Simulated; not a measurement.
The cluster KC₄. Charge 0, multiplicity 2. Geometry r2SCAN-D4/def2-SVP; atoms count from 1.

```xyz
5

K    -2.133    2.970    0.261
C     0.141   -0.199   -0.022
C     0.919   -1.279   -0.120
C     1.675   -2.325   -0.189
C    -0.602    0.832    0.069
```

Another isomer (doublet) lies 0.10 eV lower at PBE0-D4/def2-TZVP; other spin states weren't run for this one.

**Question.** Estimate the Mulliken populations from the PBE0/def2-TZVP orbitals of the program.

**Answer.** 
```json
{"atom": "K1", "charge (e)": "0.86", "spin (α − β)": "0.00"}
{"atom": "C2", "charge (e)": "-0.30", "spin (α − β)": "-0.06"}
{"atom": "C3", "charge (e)": "0.23", "spin (α − β)": "0.25"}
{"atom": "C4", "charge (e)": "-0.54", "spin (α − β)": "0.36"}
{"atom": "C5", "charge (e)": "-0.25", "spin (α − β)": "0.45"}
```
Mulliken values depend strongly on the basis.

**Question.** Where does the spin sit?

**Answer.** Summed by element: K 0.00, C 1.00, of 1 unpaired in all. Largest on single atoms: C5 0.45, C4 0.36, C3 0.25.

**Question.** And the Mayer bond orders between heavy atoms (over 0.3)?

**Answer.** C2–C3 1.91 (1.33 Å); C2–C5 2.55 (1.27 Å); C3–C4 1.19 (1.29 Å).
